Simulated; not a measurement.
Problem. These are the eigenvalues of the occupied orbitals of an atom or ion with whole-number occupations (eV). Calculated with a radial shooting solver on a logarithmic mesh with Libxc functionals: Dirac Kohn-Sham, PBE, spin-unpolarised, spherical densities, finite nucleus; Fermi nuclear charge, rms radius of each element as measured or else 0.836 A^(1/3) + 0.57 fm.

orbital  eigenvalue
1s1/2     -119662.8
2s1/2     -23180.76
2p1/2     -22420.71
2p3/2     -18378.30
3s1/2     -6528.445
3p1/2     -6177.633
3p3/2     -5240.470
3d3/2     -4679.349
3d5/2     -4489.749
4s1/2     -2303.692
4p1/2     -2143.466
4p3/2     -1892.381
4d3/2     -1635.398
4d5/2     -1588.497
4f5/2     -1251.268
4f7/2     -1238.492
5s1/2     -1099.926

Which element is it, and in what charge state? The configuration may be excited. Open shells, if any, fill j = l - 1/2 first.

Solution. Z = 93, neptunium, charge +31: Np31+ in [Kr] 4d10 4f14 5s2. The list shows which subshells hold electrons but not how many an open one holds; the 1s level, -4397.5 hartree, gives Z - s = 93.8 by -(Z - s)^2/2, which with screening and relativity narrows Z to a few neighbours, and the depths of the outer levels then fix element, charge and occupations together.

Timing: the calculation behind this needed 0.13 s on one thread (processor not recorded).
